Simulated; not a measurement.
Species: Br. Configuration: [Ar] 3d10 4p5 5p2 (not the ground configuration).

Method: scalar-relativistic Kohn-Sham, r2SCAN, spin-polarised, spherical densities, finite nucleus; open shells are filled with parallel spins first; meta-GGA in the generalised Kohn-Sham scheme; Fermi nuclear charge, rms radius 4.1629 fm; computed with a radial shooting solver on a logarithmic mesh with Libxc functionals.

Energy parts (eV):
| part | energy |
|---|---|
| total | -70883.125 |
| kinetic | 72418.447 |
| electron-nucleus | -170403.789 |
| Hartree | 29601.013 |
| exchange-correlation | -2498.796 |

Orbitals (lengths in bohr, moments of r in powers of bohr; <r^-3> diverges for s and p1/2; r(90%) holds 90 % of the orbital's charge):
orbital  occ.  eigenvalue (eV)  <r^-3>     <r^2>  r(90%)      <r>
1s up       1        -13370.11       -  0.002462  0.0765  0.04275
1s down     1        -13369.97       -  0.002462  0.0765  0.04275
2s up       1        -1764.074       -   0.04229   0.293   0.1893
2s down     1        -1764.048       -   0.04228   0.293   0.1893
2p up       3        -1555.804    1357   0.03350   0.270   0.1654
2p down     3        -1555.697    1357   0.03350   0.270   0.1654
3s up       1        -261.1662       -    0.3476   0.818   0.5499
3s down     1        -261.0372       -    0.3476   0.818   0.5499
3p up       3        -194.5678   197.1    0.3707   0.858   0.5627
3p down     3        -194.4117   197.1    0.3703   0.858   0.5626
3d up       5         -84.8352   23.31    0.4271   0.965   0.5876
3d down     5         -84.6210   23.36    0.4242   0.962   0.5861
4p up       3         -20.2247   19.04     3.849    2.72    1.833
4p down     2         -18.7829   18.43     3.969    2.78    1.860
5p up       2          -2.4278   1.490     38.39    8.46    5.854

The highest occupied level is 5p up at -2.428 eV. The density falls to 0.001 e/bohr^3 at r = 5.82 bohr. Summed over all electrons, <r^2> = 103.7 bohr^2, which gives a Langevin (diamagnetic) susceptibility term of -82.1 x 10^-6 cm^3/mol. Spin moment in Bohr magnetons: 3.

Run on one thread of a shared host, so times are rough (Arm Neoverse N1): 0.26 s of CPU time, 0.26 s wall, 16 iterations on 2437 mesh points.
